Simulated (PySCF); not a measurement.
Isomers of C5H8OSi, mass 112.034 u with the commonest isotopes. Method: PBE0-D3(BJ)/def2-SVP geometry optimisation, gas phase in PySCF 2.14.0. One conformer each, none proved a minimum here; rigid rotors.

**Question.** Order these by rotational constant C, smallest first.
A. `[SiH3:1][O:2][C:3]1=[CH:4][CH:5]=[CH:6][CH2:7]1` with Si1–O2–C3–C4 180°
B. `[CH:1]#[C:2][C:3](=[CH2:4])[CH2:5][O:6][SiH3:7]` with C2–C3–C5–O6 180°, C3–C5–O6–Si7 173°
C. `[CH2:1]=[CH:2][O:3][SiH2:4][C:5]#[C:6][CH3:7]` with C1–C2–O3–Si4 7°, C2–O3–Si4–C5 -65°
D. `[SiH3:1][CH2:2][c:3]1[cH:4][cH:5][cH:6][o:7]1` with Si1–C2–C3–C4 107°
E. `[CH3:1][C:2]#[C:3]/[CH:4]=[CH:5]\[O:6][SiH3:7]` with C4–C5–O6–Si7 0°
F. `[CH3:1][C:2]#[C:3]/[CH:4]=[CH:5]/[O:6][SiH3:7]` with C4–C5–O6–Si7 -1°

**Answer.** F (635.2 MHz), B (826.9 MHz), C (928.5 MHz), E (1017 MHz), A (1094 MHz), D (1170 MHz).

**Question.** Order these by out-of-plane moment Σ m c² = (Ia + Ib − Ic)/2, smallest first.
A. `[CH2:1]=[CH:2][O:3][SiH2:4][C:5]#[C:6][CH3:7]` with C1–C2–O3–Si4 7°, C2–O3–Si4–C5 -65°
B. `[SiH3:1][CH2:2][c:3]1[cH:4][cH:5][cH:6][o:7]1` with Si1–C2–C3–C4 107°
C. `[SiH3:1][O:2][C:3]1=[CH:4][CH:5]=[CH:6][CH2:7]1` with Si1–O2–C3–C4 180°

**Answer.** C (4.56 u·Å²), A (20.09 u·Å²), B (26.97 u·Å²).

**Question.** Order these by radius of gyration √(Σ m r²/M), largest first.
A. `[CH3:1][C:2]#[C:3]/[CH:4]=[CH:5]/[O:6][SiH3:7]` with C4–C5–O6–Si7 -1°
B. `[CH3:1][C:2]#[C:3]/[CH:4]=[CH:5]\[O:6][SiH3:7]` with C4–C5–O6–Si7 0°
C. `[CH3:1][O:2][C:3]1=[CH:4][SiH2:5][CH:6]=[CH:7]1` with C1–O2–C3–C4 0°
D. `[CH2:1]=[CH:2][O:3][SiH2:4][C:5]#[C:6][CH3:7]` with C1–C2–O3–Si4 7°, C2–O3–Si4–C5 -65°
E. `[CH:1]#[C:2][C:3](=[CH2:4])[CH2:5][O:6][SiH3:7]` with C2–C3–C5–O6 180°, C3–C5–O6–Si7 173°
F. `[SiH3:1][O:2][C:3]1=[CH:4][CH:5]=[CH:6][CH2:7]1` with Si1–O2–C3–C4 180°

**Answer.** A (2.673 Å), E (2.345 Å), D (2.244 Å), B (2.116 Å), F (2.041 Å), C (1.956 Å).

```
          SMILES  point group  Ia (u·Å²)  Ib (u·Å²)  Ic (u·Å²)      κ  μa (D)  μb (D)  μc (D)
  C=CO[SiH2]C#CC           C1     141.61     442.85     544.27  -0.84    2.08    0.81    0.21
[SiH3]OC1=CC=CC1           Cs      76.59     394.55     462.01  -0.93    0.84    1.22    0.01
  [SiH3]Cc1ccco1           C1      89.16     396.59     431.81  -0.95    0.21    0.61    0.27
C#CC(=C)CO[SiH3]      near Cs      81.13     539.57     611.16  -0.96    0.26    0.81    0.06
COC1=C[SiH2]C=C1           Cs      98.34     334.93     424.15  -0.84    1.36    0.40    0.00
CC#C/C=C\O[SiH3]            –     165.75     340.67     497.12  -0.54    0.96    0.59    0.00
CC#C/C=C/O[SiH3]            –      42.90     761.89     795.60  -0.99    0.02    0.48    0.03
```

Timing: 7 timed runs behind this (PBE0-D3(BJ)/def2-SVP geometry optimisation; inputs of 15 atoms) needed 63 s to 4.4 min of wall time each (median 2.9 min), on one thread of Arm Neoverse V2 or Intel Xeon at 2.5 GHz. The hosts were shared, so the times are rough.
